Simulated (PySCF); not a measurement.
**NMR parameters of Cu(NCMe)(NH2)**

Cu(NCMe)(NH2), C2H5CuN2.

Bonds: Cu1-N2 1.843 Å, Cu1-N8 1.820 Å, N2-C3 1.157 Å, C3-C4 1.447 Å. C4 carries H5, H6, H7; N8 carries H9, H10.

GIAO calculations in PySCF 2.14 on the PBE0-D3(BJ)/def2-SVP structure: isolated species, non-relativistic, equivalent atoms averaged; basis pcSseg-1 (pcSseg-2 on Cu).

(1) Give the isotropic shieldings (ppm) with B3LYP, PBE, PBE0.

(2) And the chemical shifts, against references computed in the same way?

(3) Which part of the shielding of Cu1 depends on the functional?

(4) What couplings does PBE/pcJ-1 (pcSseg-1 on Cu) (spin–dipole term only in couplings to heteroatoms) give?

Results:

(1) 
```
             atoms                          environment  B3LYP    PBE   PBE0
               Cu1                     Cu bonded to 2 N    560    392    620
                N2             nitrogen bonded to C, Cu   24.3   34.4   28.3
                N8           nitrogen bonded to Cu, 2 H  294.4  281.2  298.9
                C3                carbon bonded to C, N   67.3   74.0   70.4
                C4              carbon bonded to C, 3 H  177.9  178.2  182.6
          H5/H6/H7     hydrogen on a carbon bonded to C  29.23  29.03  29.11
            H9/H10  hydrogen on a nitrogen bonded to Cu  33.37  32.75  33.33
HOMO–LUMO gap (eV)                                    –   3.76   2.24   4.19
```

(2) 
| atoms | nucleus, reference | B3LYP | PBE | PBE0 |
| --- | --- | --- | --- | --- |
| N2 | 15N, NH3 | 239.3 | 230.7 | 237.4 |
| N8 | 15N, NH3 | -30.9 | -16.1 | -33.3 |
| C3 | 13C, TMS | 112.0 | 106.1 | 114.0 |
| C4 | 13C, TMS | 1.3 | 1.8 | 1.8 |
| H5/H6/H7 | 1H, TMS | 2.15 | 2.17 | 2.16 |
| H9/H10 | 1H, TMS | -1.99 | -1.55 | -2.07 |

(3) Diamagnetic: B3LYP 2407, PBE 2406, PBE0 2407 ppm; paramagnetic: B3LYP -1847, PBE -2014, PBE0 -1787 ppm. The diamagnetic part, set mainly by inner electrons, hardly moves; the paramagnetic part goes with low-lying magnetically allowed excitations and carries the spread.

(4) 1J(C4,H5) = 131.3, 1J(C3,C4) = 65.7, 1J(N8,H9) = -52.8, 1J(N2,C3) = -33.5, 2J(H5,H6) = -16.3, 2J(C3,H5) = -9.0, 2J(H9,H10) = -7.7, 3J(C3,N8) = -2.0 Hz (averaged over equivalent pairs; isotopes 13C, 1H, 15N).

Experimental scales use liquid or dissolved standards, which lie at an offset from isolated NH3 (liquid NH3: subtract about 20 ppm). Unscaled 15N shifts of sp2 nitrogen come out 20 to 40 ppm too high even then.

Wall time of the runs with 10 atoms in the input: B3LYP/pcSseg-1 Cu:pcSseg-2 NMR shielding, 29 s; PBE/pcSseg-1 Cu:pcSseg-2 NMR shielding, 44 s; PBE0/pcSseg-1 Cu:pcSseg-2 NMR shielding, 45 s; PBE/pcJ-1 Cu:pcSseg-1 indirect spin-spin coupling, 48 s. They ran on one thread of Arm Neoverse N1. Each time covers all that its run computed. The hosts were shared with other jobs.
